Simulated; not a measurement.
Predict a relaxed structure of Cu(nacnacMe)(PH3) (C₇H₁₆CuN₂P), charge 0, singlet, at r2SCAN-D4/def2-SVP.


```
atom   x (Å)   y (Å)   z (Å)
 Cu1  -0.594   0.307   1.235
  N2  -0.793   1.215  -0.447
  C3  -1.640   2.380  -0.602
  C4  -0.132   0.757  -1.511
  C5  -0.289   1.463  -2.839
  C6   0.727  -0.368  -1.494
  C7   1.090  -1.226  -0.429
  C8   2.054  -2.342  -0.764
  N9   0.642  -1.105   0.822
 C10   1.097  -2.053   1.819
 H11  -1.089   3.274  -0.956
 H12  -2.088   2.636   0.369
 H13  -2.472   2.218  -1.316
 H14  -1.344   1.483  -3.159
 H15   0.036   2.516  -2.771
 H16   0.299   0.974  -3.626
 H17   1.186  -0.609  -2.454
 H18   2.321  -2.336  -1.828
 H19   1.623  -3.329  -0.522
 H20   2.983  -2.256  -0.176
 H21   2.199  -2.071   1.931
 H22   0.784  -3.093   1.599
 H23   0.673  -1.785   2.797
 P24  -1.547   0.741   3.095
 H25  -2.057   2.034   3.439
 H26  -0.921   0.533   4.364
 H27  -2.746   0.042   3.427
```
The metal has 3 neighbours: N 1.92 Å, N 1.92 Å, P 2.13 Å. This is one stationary point.

The relaxation made no stability test and no search for a lower SCF solution.

Run time: the r2SCAN-D4/def2-SVP relaxation behind this (27 atoms in its input) needed 13 s on one NVIDIA H100 GPU, with 2 threads of AMD EPYC 7R13. Command: `dft run in.yaml --threads 2 --pin off --events-out ev --progress --plain --max-ram 22528MiB --backend cuda --devices 0, --max-vram 18GiB`. The host and GPU were shared, and the program was a development build.
